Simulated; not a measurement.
C₃H₉BO, SMILES `BCCOC`, relaxed with RKS PBE-D4/def2-SVP from a rough embedded geometry. The force threshold is 0.03 eV/Å; the program also tests the step.

Total charge 0; spin multiplicity 1.

Start:

```xyz
14

B    -1.848   -1.198    1.077
C    -0.867   -1.049   -0.144
C     0.053    0.118    0.070
O     0.951    0.322   -0.969
C     1.818    1.355   -0.807
H    -1.908   -0.502    1.991
H    -2.687   -2.090    1.035
H    -0.281   -1.936   -0.227
H    -1.449   -0.902   -1.037
H    -0.549    1.059    0.215
H     0.632   -0.048    1.054
H     1.247    2.313   -0.704
H     2.397    1.167    0.095
H     2.491    1.391   -1.648
```

```
        step  energy (eV)  largest force (eV/Å)  largest move (Å)
           1   -5967.2959                 2.466             0.000
           2   -5967.5992                 0.850             0.092
           3   -5967.6372                 0.479             0.089
           4   -5967.6575                 0.115             0.042
           5   -5967.6595                 0.044             0.014
6 (rejected)   -5967.6582                 0.227             0.059
           7   -5967.6608                 0.041             0.030
           8   -5967.6616                 0.017             0.025
```

End:

```xyz
14

B    -1.938   -1.285    1.056
C    -0.886   -0.987   -0.054
C     0.060    0.185    0.150
O     0.935    0.277   -0.955
C     1.846    1.340   -0.845
H    -2.011   -0.620    2.077
H    -2.715   -2.212    0.912
H    -0.302   -1.926   -0.219
H    -1.431   -0.878   -1.024
H    -0.521    1.136    0.272
H     0.639    0.056    1.101
H     1.334    2.333   -0.780
H     2.503    1.245    0.056
H     2.488    1.335   -1.748
```

Hardware: 4 threads of an Intel Xeon on a shared host. Wall time 8.5 s, peak host memory 0.17 GiB.
